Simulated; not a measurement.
A set of 12 reactions (ligand exchange), with CCSD(T)/CBS values in kJ/mol:

```json
{"reaction": "`B[SiH](Cl)[SnH3]` + `O[SiH3]` → `B[SiH](Cl)O[SiH3]` + `[SnH4]`", "ΔE": "-80.9"}
{"reaction": "`BO[SiH2]S[SiH3]` + `CC(C)=N` → `CC(C)=N[SiH3]` + `BO[SiH2]S`", "ΔE": "36.7"}
{"reaction": "`CB(C)CN` + HCl → `CB(C)Cl` + CH₃NH₂", "ΔE": "-100.0"}
{"reaction": "`B[CH2][SnH2][CH3]` + HCl → `B[CH2][SnH2][Cl]` + CH₄", "ΔE": "-111.6"}
{"reaction": "`[OH][GeH2][NH]CF` + `O[SiH2]O` → `O[SiH2][O][GeH2][OH]` + `NCF`", "ΔE": "-34.4"}
{"reaction": "`FC[SiH2]CI` + HCl → `Cl[SiH2]CI` + `CF`", "ΔE": "-114.7"}
{"reaction": "`[NH2][Ti]([NH2])([NH2])[F]` + H–F → `[NH2][Ti]([NH2])([F])[F]` + NH₃", "ΔE": "-96.1"}
{"reaction": "`CN(C)[SiH](N)F` + `N[SiH2]S` → `N[SiH2]S[SiH](N)F` + `CNC`", "ΔE": "-3.0"}
{"reaction": "`[GaH2][O][SbH2]` + HCl → `[Cl][SbH2]` + `[OH][GaH2]`", "ΔE": "-55.7"}
{"reaction": "`N[Si@H](Cl)/C=C\\[Si@@H](N)Cl` + NH₃ → `N[SiH](N)Cl` + `C=C[SiH](N)Cl`", "ΔE": "-67.3"}
{"reaction": "`COB(C)O[SiH3]` + H₂S → `COB(C)S` + `O[SiH3]`", "ΔE": "60.1"}
{"reaction": "`BCBCC` + `[SiH3]S` → `CCBS[SiH3]` + `BC`", "ΔE": "-72.4"}
```

Isolated molecules relaxed with PBE0-D4/def2-TZVP; ΔE leaves out vibrations. CCSD(T)/CBS adds triple-zeta CCSD(T) − MP2 to the extrapolated MP2 energy (def2 sets, frozen cores). This one scheme is used for every species. Functionals use def2-TZVPP. B3LYP here is the variant with VWN-RPA as its local correlation; programs differ in this. def2 core potentials past Kr. For Ga, Ge, I, Sb, Sn, Ti outer-core shells are correlated without core-valence functions, which leaves a few kJ/mol of doubt a bond. Scalar relativity is left out up to krypton. One conformer a species, not always the lowest.

(1) Give the mean, mean absolute and largest difference (level minus CCSD(T)/CBS, kJ/mol) for: PBE-D4, PBE0-D4, PBE, r2SCAN, PBE0, B3LYP, MP2/def2-TZVPP, SCS-MP2/def2-TZVPP, CCSD/def2-TZVPP, CCSD(T)/def2-TZVPP, HF/def2-QZVPP, HF/CBS(def2), MP2/CBS(def2), CCSD/CBS(def2). (Estimate.)

The largest T1 diagnostic in the set is 0.024, for `[NH2][Ti]([NH2])([NH2])[F]` (customary mark 0.02).

CCSD(T)/CBS is a level of theory with its own doubt, and the functionals carry their triple-zeta basis error, so these figures describe this set and don't rank the functionals.

Answers

(1) Computed: 
```
             level   mean  mean absolute  largest
            PBE-D4    1.8            8.9     37.0
           PBE0-D4   -0.6            5.6     16.4
               PBE   -0.3            8.2     36.3
            r2SCAN   -3.9            5.5    -21.8
              PBE0   -2.5            5.7     15.9
             B3LYP   -6.0            7.8    -20.3
    MP2/def2-TZVPP   -0.7            2.7     -4.1
SCS-MP2/def2-TZVPP   -3.0            4.5    -17.6
   CCSD/def2-TZVPP   -1.7            5.1    -22.1
CCSD(T)/def2-TZVPP    0.3            3.2     -7.9
     HF/def2-QZVPP  -17.4           23.1    -95.5
      HF/CBS(def2)  -17.4           23.2    -95.8
     MP2/CBS(def2)   -1.0            3.6     10.1
    CCSD/CBS(def2)   -2.0            3.4    -14.2
```

Wall times of runs on species here (2 to 16 atoms): PBE-D4/def2-TZVPP single point (43 runs), 0.2 to 38 s each on 2 to 4 threads, plus one NVIDIA H100 GPU for 4 of the runs; PBE0-D4/def2-TZVPP single point (43 runs), 0.15 to 17 s each on 2 to 4 threads, plus one NVIDIA H100 GPU for 4 of the runs; CCSD(T)/def2-QZVPP single point (10 runs), 0.75 to 24 s each on 2 threads, plus one NVIDIA H100 GPU for 3 of the runs; PBE0-D4/def2-TZVP relaxation (43 runs), 0.6 s to 3 min each on 2 to 4 threads, plus one NVIDIA H100 GPU for 6 of the runs; CCSD(T)/def2-TZVPP single point (43 runs), 0.25 s to 15 min each on 2 to 4 threads, plus one NVIDIA H100 GPU for 6 of the runs; PBE0-D4/def2-TZVP vibrational analysis (32 runs), 1.2 s to 4.8 min each on 2 to 4 threads, plus one NVIDIA H100 GPU for one of the runs. They ran on various AMD EPYC, Arm Neoverse and Intel Xeon processors (where recorded). Some hosts and some GPUs were shared, so the times are rough. The program was a development build.
